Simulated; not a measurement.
Bh+, configuration [Rn] 5f13 6d5 7s2 (not the ground configuration).

Method: scalar-relativistic Kohn-Sham, LDA (Slater exchange, Perdew-Wang correlation), spin-polarised, spherical densities, finite nucleus; open shells are filled with parallel spins first (spin-orbit coupling, left out, can overturn this in heavy ions); Fermi nuclear charge, rms radius 5.97 fm (estimated from 0.836 A^(1/3) + 0.57 fm); computed with a radial shooting solver on a logarithmic mesh with Libxc functionals.

Energy parts (hartree):
part                        energy
total                  -41458.7555
kinetic                 52853.9880
electron-nucleus      -108645.8909
Hartree                 14938.3598
exchange-correlation     -605.2125

Orbitals (lengths in bohr, moments of r in powers of bohr; <r^-3> diverges for s and p1/2; r(max) is where P^2 peaks; r(90%) holds 90 % of the orbital's charge):
| orbital | occ. | eigenvalue (hartree) | r(max) | r(90%) | <1/r> | <r^-3> |
|---|---|---|---|---|---|---|
| 1s up | 1 | -6238.537 | 0.005946 | 0.0202 | 166.7 | - |
| 1s down | 1 | -6238.537 | 0.005946 | 0.0202 | 166.7 | - |
| 2s up | 1 | -1242.510 | 0.03750 | 0.0707 | 39.38 | - |
| 2s down | 1 | -1242.505 | 0.03750 | 0.0707 | 39.38 | - |
| 2p up | 3 | -963.6743 | 0.03390 | 0.0725 | 29.46 | 93160 |
| 2p down | 3 | -963.6691 | 0.03390 | 0.0725 | 29.46 | 93170 |
| 3s up | 1 | -328.9533 | 0.1077 | 0.172 | 14.20 | - |
| 3s down | 1 | -328.9431 | 0.1077 | 0.172 | 14.20 | - |
| 3p up | 3 | -254.0022 | 0.1147 | 0.187 | 11.50 | 24030 |
| 3p down | 3 | -253.9913 | 0.1147 | 0.187 | 11.50 | 24030 |
| 3d up | 5 | -203.8273 | 0.09467 | 0.177 | 10.43 | 2256 |
| 3d down | 5 | -203.8166 | 0.09467 | 0.177 | 10.43 | 2256 |
| 4s up | 1 | -91.70671 | 0.2387 | 0.356 | 6.227 | - |
| 4s down | 1 | -91.69659 | 0.2387 | 0.356 | 6.227 | - |
| 4p up | 3 | -67.39318 | 0.2633 | 0.397 | 5.189 | 6826 |
| 4p down | 3 | -67.38359 | 0.2633 | 0.397 | 5.189 | 6826 |
| 4d up | 5 | -48.28989 | 0.2658 | 0.419 | 4.660 | 600.3 |
| 4d down | 5 | -48.27912 | 0.2658 | 0.419 | 4.660 | 600.4 |
| 4f up | 7 | -29.86367 | 0.2249 | 0.415 | 4.313 | 140.4 |
| 4f down | 7 | -29.85096 | 0.2249 | 0.415 | 4.313 | 140.4 |
| 5s up | 1 | -22.98871 | 0.4787 | 0.698 | 2.933 | - |
| 5s down | 1 | -22.95768 | 0.4786 | 0.698 | 2.934 | - |
| 5p up | 3 | -14.97917 | 0.5427 | 0.806 | 2.440 | 1887 |
| 5p down | 3 | -14.94444 | 0.5426 | 0.806 | 2.440 | 1888 |
| 5d up | 5 | -8.17216 | 0.5996 | 0.935 | 2.071 | 143.6 |
| 5d down | 5 | -8.13465 | 0.5995 | 0.934 | 2.072 | 143.8 |
| 5f up | 7 | -1.91894 | 0.6829 | 1.25 | 1.596 | 22.17 |
| 5f down | 6 | -1.87078 | 0.6822 | 1.24 | 1.602 | 22.36 |
| 6s up | 1 | -4.12863 | 0.9702 | 1.47 | 1.294 | - |
| 6s down | 1 | -4.06462 | 0.9681 | 1.47 | 1.301 | - |
| 6p up | 3 | -2.10519 | 1.177 | 1.87 | 0.9983 | 338.3 |
| 6p down | 3 | -2.01638 | 1.172 | 1.86 | 1.006 | 345.5 |
| 6d up | 5 | -0.56791 | 1.589 | 2.94 | 0.6572 | 13.49 |
| 6d down | 0 | -0.46991 | 1.586 | 3.08 | 0.6444 | 13.06 |
| 7s up | 1 | -0.60496 | 2.292 | 3.73 | 0.4872 | - |
| 7s down | 1 | -0.53035 | 2.345 | 3.92 | 0.4659 | - |

The highest occupied level is 7s down at -14.432 eV. The electron density at the nucleus is 2.554e+07 e/bohr^3 (large components only). The spin density at the nucleus is -3.6 e/bohr^3 (1s -1.1, 2s -9.4, 3s -8.5, 4s 9.9, 5s -27.0, 6s -95.1, 7s 127.6).

Time and hardware: the calculation behind this took 0.33 s on one thread of Arm Neoverse V2. The host was shared with other jobs.
